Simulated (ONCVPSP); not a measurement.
**PBEsol ONCV dataset for uranium (U), fully relativistic all-electron reference.**

- Element: uranium (U)
- Generator: ONCVPSP 4.0.1
- Type: optimised norm-conserving Vanderbilt (ONCV)
- Functional: PBEsol
- Relativity: fully relativistic
- Frozen core: [Xe] 4f14 5d10
- Valence charge: 14
- Reference configuration: 5f3 6s2 6p6 6d1 7s1 (charge +1)
- Partial waves: 6s+7s: rc 2.40 bohr, ncon 4, nbas 8, qcut 6.2 1/bohr, 2 projectors; 6p: rc 1.85 bohr, ncon 4, nbas 7, qcut 3.8 1/bohr, 2 projectors, debl 2.9 Ha; 6d: rc 2.90 bohr, ncon 3, nbas 8, qcut 3.3 1/bohr, 1 projector; 5f: rc 1.85 bohr, ncon 4, nbas 9, qcut 10.9 1/bohr, local
- Local potential: the f channel
- Core correction: Teter function fitted to the true core (icmod 2), fcfact 0.4

Open shells are filled in proportion to 2j + 1.

Poles of the logarithmic derivatives, all-electron (AE) and pseudo (PS). s: poles at -1.8, 2.9 (AE) and -1.8, 2.9 (PS) Ha. p3/2: poles at 1.1 (AE) and 1.1, 1.3 (PS) Ha. p1/2: poles at 0.1 (AE) and 0.1, 3.7 (PS) Ha. d5/2: poles at 0.3, 3.6 (AE) and -0.2, 0.3, 3.7 (PS) Ha. d3/2: poles at 0.2, 3.4 (AE) and 0.1, 0.3, 3.7 (PS) Ha. f7/2: poles at 0.3 (AE) and 0.3 (PS) Ha. f5/2: poles at 0.2 (AE) and 0.3 (PS) Ha. Test radii: s 2.43, p3/2 1.88, p1/2 1.88, d5/2 2.94, d3/2 2.94, f7/2 1.88, f5/2 1.88 bohr.

- Cutoffs needed: 39 Ha and 45 Ha (the cutoffs (Ha) at which the residual kinetic energy of the hardest occupied pseudo-wave falls to 1 and 0.1 mHa per electron)
- Ghost test: ghosts flagged at negative energy: s at -174.6 eV, d5/2 at -5.0 eV; GHOST(+) flagged for d3/2 at 3.8 eV, p3/2 at 35.7 eV, p1/2 at 99.4 eV; a true bound ghost makes a file unfit for plane-wave use
- Configuration tests: 1 of 4 tests not solved or not reliable
- rms error of d²Exc/dni dnj: 7.53 mHa without and 3.49 mHa with the model core

Cost: the ONCVPSP run behind this took 6.9 s (wall time) on one thread (processor not recorded). Command: `oncvpspr.x < U.dat > U.out`.
